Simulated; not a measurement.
Program: an electronic-structure code. Geometries: PBE0-D4/def2-TZVP. ΔE: electronic, gas phase. CCSD(T)/CBS is the MP2 limit (def2-TZVPP, def2-QZVPP) plus CCSD(T) − MP2 in def2-TZVPP, frozen cores. This one scheme is used for every species. DFT in def2-TZVPP. B3LYP here is the variant with VWN-RPA as its local correlation; programs differ in this. Each species was taken in one conformer, which may not be the lowest.

Reaction (ligand exchange at the Si–O bond): `BO[Si](C)(F)S` + HCl → `C[Si](F)(S)Cl` + `BO`

(1) Is it downhill or uphill in electronic energy at CCSD(T)/CBS, and by how much? (An estimate is asked.)

(2) What do these levels give: PBE-D4, r2SCAN-D4, B3LYP-D4, B2PLYP, PBE, HF/def2-TZVPP, MP2/def2-TZVPP, SCS-MP2/def2-TZVPP, CCSD/def2-TZVPP, HF/def2-QZVPP, SCS-MP2/def2-QZVPP, CCSD/CBS(def2)? (An estimate is asked.)

Largest T1 diagnostic among the species: 0.014.

## Answers

(1) The program gave: Nearly level: ΔE = -0.01 eV.

(2) The calculation gave: PBE-D4 -0.15, r2SCAN-D4 -0.06, B3LYP-D4 -0.01, B2PLYP -0.03, PBE -0.17, HF/def2-TZVPP 0.08, MP2/def2-TZVPP -0.04, SCS-MP2/def2-TZVPP 0.00, CCSD/def2-TZVPP 0.04, HF/def2-QZVPP 0.10, SCS-MP2/def2-QZVPP -0.01, CCSD/CBS(def2) 0.01 eV.

From PBE to PBE0 (25 % exact exchange), in def2-TZVPP and without D4, ΔE moves by +0.04 eV. In def2-TZVPP, CCSD(T) changes the Hartree–Fock value by −0.07 eV (the triples alone add −0.02 eV) and MP2 changes it by −0.12 eV.

Wall times of runs on species here (2 to 12 atoms): PBE0-D4/def2-TZVPP single point (4 runs), 0.2 to 7 s each on 2 to 4 threads, plus one NVIDIA H100 GPU for one of the runs; CCSD(T)/def2-QZVPP single point (2 runs), 0.95 to 37 s each on 2 threads. The processor was AMD EPYC 7R13 (where recorded). Some hosts and some GPUs were shared with other jobs. The program was a development build.
